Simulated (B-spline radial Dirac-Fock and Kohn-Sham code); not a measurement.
Method: Dirac-Fock ΔSCF + Breit + QED. Computed with a radial finite-basis atomic code. Free neutral atoms.

Task: Order these X-ray lines by photon energy, lowest first.
A. At Lℓ
B. Pr Lγ4
C. Fe Kα1
D. Ir Lα1
E. Au Lβ5
F. Tl Lβ2

Result: C (6401.8 eV), B (6818.7 eV), D (9174.2 eV), A (9887.3 eV), E (11916.6 eV), F (12267.3 eV).
